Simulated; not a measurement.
Pb4+, 78 electrons, occupied as [Xe] 4f14 5d9 6p1 (not the ground configuration).

Calculated with a radial shooting solver on a logarithmic mesh with Libxc functionals: scalar-relativistic Kohn-Sham, OLYP, spin-polarised, spherical densities, point nucleus; open shells are filled with parallel spins first (spin-orbit coupling, left out, can overturn this in heavy ions).

Energy parts (hartree):
total: -20884.6671
kinetic: 23613.5006
electron-nucleus: -52013.7410
Hartree: 7907.9268
exchange-correlation: -392.3535

Orbitals (lengths in bohr, moments of r in powers of bohr; r(max) is where P^2 peaks):
| orbital | occ. | eigenvalue (hartree) | r(max) | <r^2> | <r> | <r^4> |
|---|---|---|---|---|---|---|
| 1s up | 1 | -3240.519 | 0.009838 | 0.0003571 | 0.01605 | 3.531e-07 |
| 1s down | 1 | -3240.518 | 0.009838 | 0.0003571 | 0.01605 | 3.531e-07 |
| 2s up | 1 | -581.3600 | 0.05714 | 0.005417 | 0.06758 | 0.00005095 |
| 2s down | 1 | -581.3555 | 0.05714 | 0.005417 | 0.06758 | 0.00005095 |
| 2p up | 3 | -498.8928 | 0.04761 | 0.004617 | 0.06143 | 0.00004233 |
| 2p down | 3 | -498.8886 | 0.04761 | 0.004617 | 0.06143 | 0.00004233 |
| 3s up | 1 | -140.9641 | 0.1611 | 0.03484 | 0.1745 | 0.001828 |
| 3s down | 1 | -140.9616 | 0.1611 | 0.03484 | 0.1745 | 0.001828 |
| 3p up | 3 | -117.3226 | 0.1613 | 0.03611 | 0.1764 | 0.002041 |
| 3p down | 3 | -117.3198 | 0.1613 | 0.03611 | 0.1764 | 0.002041 |
| 3d up | 5 | -93.26234 | 0.1313 | 0.02990 | 0.1599 | 0.001565 |
| 3d down | 5 | -93.25845 | 0.1313 | 0.02990 | 0.1599 | 0.001565 |
| 4s up | 1 | -33.30173 | 0.3621 | 0.1664 | 0.3840 | 0.03987 |
| 4s down | 1 | -33.29695 | 0.3621 | 0.1664 | 0.3840 | 0.03986 |
| 4p up | 3 | -25.55202 | 0.3823 | 0.1907 | 0.4098 | 0.05361 |
| 4p down | 3 | -25.54736 | 0.3823 | 0.1907 | 0.4098 | 0.05358 |
| 4d up | 5 | -16.59824 | 0.3881 | 0.2139 | 0.4305 | 0.07195 |
| 4d down | 5 | -16.59271 | 0.3881 | 0.2138 | 0.4305 | 0.07186 |
| 5s up | 1 | -7.07691 | 0.7878 | 0.8096 | 0.8504 | 0.9379 |
| 5s down | 1 | -7.05022 | 0.7873 | 0.8080 | 0.8496 | 0.9336 |
| 4f up | 7 | -6.70162 | 0.3491 | 0.2453 | 0.4527 | 0.1173 |
| 4f down | 7 | -6.69457 | 0.3491 | 0.2449 | 0.4524 | 0.1167 |
| 5p up | 3 | -4.91692 | 0.8796 | 1.055 | 0.9683 | 1.635 |
| 5p down | 3 | -4.88572 | 0.8790 | 1.051 | 0.9667 | 1.622 |
| 5d up | 5 | -2.47764 | 1.056 | 1.735 | 1.231 | 4.793 |
| 5d down | 4 | -2.43772 | 1.054 | 1.726 | 1.227 | 4.781 |
| 6p up | 1 | -1.39318 | 2.159 | 6.254 | 2.368 | 55.98 |
| 6p down | 0 | -1.37325 | 2.224 | 6.552 | 2.428 | 60.60 |

The highest occupied level is 6p up at -37.910 eV. Spin moment in Bohr magnetons: 2. The density falls to 0.001 e/bohr^3 at r = 3.52 bohr. Summed over all electrons, <r^2> = 37.44 bohr^2, which gives a Langevin (diamagnetic) susceptibility term of -29.7 x 10^-6 cm^3/mol.

Time and hardware: the run behind this took 0.41 s of wall time on one thread (processor not recorded).
